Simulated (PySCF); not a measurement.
Precursor series Zr CH3-H. All species are isolated molecules in the gas phase. One relaxed conformer stands for each flexible species; it need not be the lowest.

The dipole moment from two functionals at the same geometries (PBE-D3(BJ)/def2-SVP), both in PySCF: PBE-D3(BJ)/def2-TZVP and B3LYP-D3(BJ)/def2-TZVP. B3LYP has the VWN-RPA correlation part, as in Gaussian. 

```csv
species,PBE-D3(BJ)/def2-TZVP (D)
0 of 4 CH3 replaced by H ([Zr(CH3)4]),0.00
1 of 4 CH3 replaced by H,1.09
4 of 4 CH3 replaced by H ([Zr(H)4]),0.00
```

Question: What does B3LYP-D3(BJ)/def2-TZVP give for each?

Answer: 
- 0 of 4 CH3 replaced by H ([Zr(CH3)4]): 0.00
- 1 of 4 CH3 replaced by H: 1.04
- 4 of 4 CH3 replaced by H ([Zr(H)4]): 0.00
Over these rows, drawn at random from the members with no instability flagged (it was tested for open shells, ions and some series alone), PBE minus B3LYP-D3(BJ): mean +0.02 D, from 0.00 D to +0.05 D.
